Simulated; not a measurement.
The numbers below are computed, except where a source is named.
Dispersion coefficients C6 (hartree bohr^6) between ground-configuration atoms and ions, from the Casimir-Polder integral (3/pi) of alpha_A(iw) alpha_B(iw). Code: a radial shooting solver on a logarithmic mesh with Libxc functionals. Model: scalar-relativistic Kohn-Sham, LDA (Slater exchange, Perdew-Wang correlation), spin-polarised, spherical densities, finite nucleus; open shells are filled with parallel spins first (spin-orbit coupling, left out, can overturn this in heavy ions); Fermi nuclear charge, rms radius of each element as measured or else 0.836 A^(1/3) + 0.57 fm. Response by self-consistent Sternheimer equations with the Hartree and adiabatic LDA kernel, the relativistic mass of each level held fixed and spin-orbit coupling left out. For heavy and open-shell atoms this level of theory can miss by tens of per cent.

C6      Te    Sc+     Hs    Co+     F+    Te+     Sb     Rh     Mg
Te   447.5
Sc+  371.4  344.9
Hs   506.1  417.5  574.5
Co+  127.7  102.5  146.2  37.94
F+   34.10  24.68  39.83  10.89  3.536
Te+  287.2  228.1  326.9  84.04  23.67  188.3
Sb   480.9  407.6  543.0  136.1  35.57  305.9  519.0
Rh   444.7  389.4  502.4  125.7  32.38  280.4  482.4  453.6
Mg   485.1  459.8  542.5  131.2  30.00  293.5  535.3  512.6  618.3

Static polarisabilities (bohr^3): Te ([Kr] 4d10 5s2 5p4) 40.70, Sc+ ([Ar] 3d1 4s1) 52.78, Hs ([Rn] 5f14 6d6 7s2) 45.79, Co+ ([Ar] 3d8) 10.58, F+ ([He] 2s2 2p4) 1.889, Te+ ([Kr] 4d10 5s2 5p3) 22.23, Sb ([Kr] 4d10 5s2 5p3) 47.31, Rh ([Kr] 4d8 5s1) 51.34, Mg ([Ne] 3s2) 71.01. The combination rule 2 Ca Cb / ((alpha_b/alpha_a) Ca + (alpha_a/alpha_b) Cb) gives 101.3 for Sc+-Co+, against 102.5 from the integral.

Run times: 9 timed runs behind this took 0.37 to 5.4 s of wall time each (median 1.8 s), on one thread (processor not recorded).
